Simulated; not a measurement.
Results of a calculation; reference values are marked as such.
Valence configurations of neutral plutonium (all share [Rn]). Level of theory: Dirac Kohn-Sham, PBE, spin-unpolarised, spherical densities, point nucleus; open shells fill j = l - 1/2 first (a radial shooting solver on a logarithmic mesh with Libxc functionals). Energies are relative to 5f6 7s2; eigenvalues in eV.

valence          E (eV)  e(5f5/2)  e(5f7/2)  e(6d3/2)  e(7p1/2)  e(7p3/2)
5f6 7s2           0.000    -2.069         -         -         -         -
5f5.5 6d0.5 7s2   0.532    -3.573         -    -1.965         -         -
5f5.5 7s2 7p0.5   0.861    -4.628         -         -    -1.850         -
5f6 7s1.5 7p0.5   1.259    -2.630         -         -    -1.635         -
5f5 7s2 7p1       2.818    -7.400         -         -    -2.317         -
5f6 7p2           5.214    -4.162         -         -    -2.355         -
5f5.5 7p2.5       7.007    -6.916         -         -    -2.887    -2.126
5f8               7.960    -1.143    -0.308         -         -         -
5f4 7s2 7p2      10.396   -13.343         -         -    -3.182         -

NIST lists [Rn] 5f6 7s2 as the ground configuration; this level of theory agrees among the configurations tried. The energies are those of spherical spin-averaged densities, not of single terms. No valid solution was reached for [Rn] 5f7 7s1.

Time and hardware: 10 timed runs behind this (1 unconverged or failed) lasted 0.29 to 3.1 s of wall time each (median 0.32 s), on one thread (processor not recorded).
